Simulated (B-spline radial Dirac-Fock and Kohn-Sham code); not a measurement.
EELS cross sections of the V L2 (2p1/2) edge

System: the free vanadium atom, configuration [Ar] 3d3 4s2. The computed values come from a radial atomic solver: the first Born approximation with generalised oscillator strengths from a Dirac-Hartree-Slater potential (longitudinal and transverse terms; continuum final states only, so no white lines or fine structure). The edge is taken at 519.8 eV (tabulated value).

Input of the calculation (task.json; shells as n, l, electrons):

```json
{"items": [{
  "Z": 23,
  "q": 0,
  "cfg": [[1, 0, 2], [2, 0, 2], [2, 1, 6], [3, 0, 2], [3, 1, 6], [3, 2, 3], [4, 0, 2]],
  "A": 51,
  "rrms": 3.6002,
  "do": "eels",
  "beams": [[60, 10], [60, 20], [60, 100], [80, 5], [80, 10], [100, 50], [100, 100], [120, 5], [120, 20], [200, 5], [200, 50], [200, 100], [300, 20], [300, 100]],
  "edges": {"L2": 519.8}
}]}
```

Run with: `python xray2_run.py task.json out`

Edge shape dσ/dE in barn per eV:

| E − edge (eV) | 60 kV, 10 mrad | 80 kV, 5 mrad | 120 kV, 5 mrad |
| --- | --- | --- | --- |
| 1 | 14.7 | 7.51 | 8.43 |
| 3 | 17.1 | 8.71 | 9.77 |
| 6 | 19.2 | 9.78 | 11.0 |
| 10 | 20.6 | 10.4 | 11.8 |
| 15 | 20.9 | 10.6 | 11.9 |
| 20 | 20.4 | 10.3 | 11.6 |
| 30 | 18.8 | 9.42 | 10.7 |
| 40 | 17.3 | 8.67 | 9.90 |
| 50 | 16.2 | 8.04 | 9.23 |
| 65 | 14.6 | 7.21 | 8.33 |
| 80 | 13.2 | 6.44 | 7.48 |
| 100 | 11.4 | 5.52 | 6.48 |
| 125 | 9.62 | 4.61 | 5.46 |
| 150 | 8.17 | 3.87 | 4.63 |
| 200 | 5.95 | 2.75 | 3.36 |
| 250 | 4.40 | 2.00 | 2.48 |
| 300 | 3.29 | 1.46 | 1.85 |

For the first setting the maximum lies 15 eV above the edge. The intensity 300 eV above the edge is 16 % of the maximum.
